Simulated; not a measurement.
Th, 90 electrons, occupied as [Rn] 6d(3/2: 3, 5/2: 0) 7s1 (not the ground configuration).

Calculated with a radial shooting solver on a logarithmic mesh with Libxc functionals: Dirac Kohn-Sham, relativistic LDA (MacDonald-Vosko exchange, VWN5 correlation), spin-unpolarised, spherical densities, finite nucleus; Fermi nuclear charge, rms radius 5.7848 fm.

Energy parts (eV):
| part | energy |
|---|---|
| total | -719647.69 |
| kinetic | 866148.36 |
| electron-nucleus | -1845206.17 |
| Hartree | 269831.29 |
| exchange-correlation | -10421.17 |

Orbitals (lengths in bohr, moments of r in powers of bohr; r(max) is where P^2 peaks; r(90%) holds 90 % of the orbital's charge):
[
 {"orbital": "1s1/2", "occ.": "2", "eigenvalue (eV)": "-108815.8", "r(max)": "0.008504", "<r>": "0.01418", "r(90%)": "0.0262", "small-component weight": "1.20e-01"},
 {"orbital": "2s1/2", "occ.": "2", "eigenvalue (eV)": "-20177.51", "r(max)": "0.05046", "<r>": "0.05875", "r(90%)": "0.0928", "small-component weight": "2.82e-02"},
 {"orbital": "2p1/2", "occ.": "2", "eigenvalue (eV)": "-19469.49", "r(max)": "0.03620", "<r>": "0.04769", "r(90%)": "0.0805", "small-component weight": "2.83e-02"},
 {"orbital": "2p3/2", "occ.": "4", "eigenvalue (eV)": "-16089.72", "r(max)": "0.04484", "<r>": "0.05758", "r(90%)": "0.0936", "small-component weight": "2.42e-02"},
 {"orbital": "3s1/2", "occ.": "2", "eigenvalue (eV)": "-5058.939", "r(max)": "0.1421", "<r>": "0.1527", "r(90%)": "0.225", "small-component weight": "9.65e-03"},
 {"orbital": "3p1/2", "occ.": "2", "eigenvalue (eV)": "-4732.067", "r(max)": "0.1317", "<r>": "0.1436", "r(90%)": "0.217", "small-component weight": "9.61e-03"},
 {"orbital": "3p3/2", "occ.": "4", "eigenvalue (eV)": "-3957.021", "r(max)": "0.1489", "<r>": "0.1614", "r(90%)": "0.242", "small-component weight": "8.40e-03"},
 {"orbital": "3d3/2", "occ.": "4", "eigenvalue (eV)": "-3427.128", "r(max)": "0.1145", "<r>": "0.1393", "r(90%)": "0.217", "small-component weight": "8.30e-03"},
 {"orbital": "3d5/2", "occ.": "6", "eigenvalue (eV)": "-3266.988", "r(max)": "0.1192", "<r>": "0.1446", "r(90%)": "0.223", "small-component weight": "7.99e-03"},
 {"orbital": "4s1/2", "occ.": "2", "eigenvalue (eV)": "-1269.909", "r(max)": "0.3166", "<r>": "0.3328", "r(90%)": "0.477", "small-component weight": "3.47e-03"},
 {"orbital": "4p1/2", "occ.": "2", "eigenvalue (eV)": "-1122.634", "r(max)": "0.3125", "<r>": "0.3313", "r(90%)": "0.481", "small-component weight": "3.38e-03"},
 {"orbital": "4p3/2", "occ.": "4", "eigenvalue (eV)": "-922.4815", "r(max)": "0.3464", "<r>": "0.3673", "r(90%)": "0.531", "small-component weight": "2.90e-03"},
 {"orbital": "4d3/2", "occ.": "4", "eigenvalue (eV)": "-684.1133", "r(max)": "0.3342", "<r>": "0.3649", "r(90%)": "0.541", "small-component weight": "2.70e-03"},
 {"orbital": "4d5/2", "occ.": "6", "eigenvalue (eV)": "-646.8562", "r(max)": "0.3441", "<r>": "0.3758", "r(90%)": "0.557", "small-component weight": "2.58e-03"},
 {"orbital": "4f5/2", "occ.": "6", "eigenvalue (eV)": "-332.6484", "r(max)": "0.2939", "<r>": "0.3677", "r(90%)": "0.572", "small-component weight": "2.25e-03"},
 {"orbital": "4f7/2", "occ.": "8", "eigenvalue (eV)": "-323.1057", "r(max)": "0.2982", "<r>": "0.3732", "r(90%)": "0.580", "small-component weight": "2.20e-03"},
 {"orbital": "5s1/2", "occ.": "2", "eigenvalue (eV)": "-278.9173", "r(max)": "0.6624", "<r>": "0.6998", "r(90%)": "0.989", "small-component weight": "1.09e-03"},
 {"orbital": "5p1/2", "occ.": "2", "eigenvalue (eV)": "-222.4880", "r(max)": "0.6830", "<r>": "0.7299", "r(90%)": "1.04", "small-component weight": "1.00e-03"},
 {"orbital": "5p3/2", "occ.": "4", "eigenvalue (eV)": "-176.2802", "r(max)": "0.7549", "<r>": "0.8091", "r(90%)": "1.15", "small-component weight": "8.42e-04"},
 {"orbital": "5d3/2", "occ.": "4", "eigenvalue (eV)": "-93.2085", "r(max)": "0.8224", "<r>": "0.9143", "r(90%)": "1.33", "small-component weight": "6.57e-04"},
 {"orbital": "5d5/2", "occ.": "6", "eigenvalue (eV)": "-86.3725", "r(max)": "0.8466", "<r>": "0.9428", "r(90%)": "1.37", "small-component weight": "6.23e-04"},
 {"orbital": "6s1/2", "occ.": "2", "eigenvalue (eV)": "-44.2457", "r(max)": "1.417", "<r>": "1.543", "r(90%)": "2.19", "small-component weight": "2.67e-04"},
 {"orbital": "6p1/2", "occ.": "2", "eigenvalue (eV)": "-27.9546", "r(max)": "1.548", "<r>": "1.727", "r(90%)": "2.49", "small-component weight": "2.13e-04"},
 {"orbital": "6p3/2", "occ.": "4", "eigenvalue (eV)": "-20.1978", "r(max)": "1.739", "<r>": "1.961", "r(90%)": "2.83", "small-component weight": "1.67e-04"},
 {"orbital": "7s1/2", "occ.": "1", "eigenvalue (eV)": "-4.0582", "r(max)": "3.586", "<r>": "4.183", "r(90%)": "6.12", "small-component weight": "3.49e-05"},
 {"orbital": "6d3/2", "occ.": "3", "eigenvalue (eV)": "-2.7667", "r(max)": "2.427", "<r>": "3.199", "r(90%)": "5.03", "small-component weight": "6.29e-05"},
 {"orbital": "6d5/2", "occ.": "0", "eigenvalue (eV)": "-2.2976", "r(max)": "2.549", "<r>": "3.404", "r(90%)": "5.38", "small-component weight": "5.54e-05"}
]

The highest occupied level is 6d3/2 at -2.767 eV. Summed over all electrons, <r^2> = 106.3 bohr^2, which gives a Langevin (diamagnetic) susceptibility term of -84.2 x 10^-6 cm^3/mol. The electron density at the nucleus is 5.126e+06 e/bohr^3. The density falls to 0.001 e/bohr^3 at r = 5.34 bohr.

Timing: the run behind this needed 0.15 s of wall time on one thread (processor not recorded).
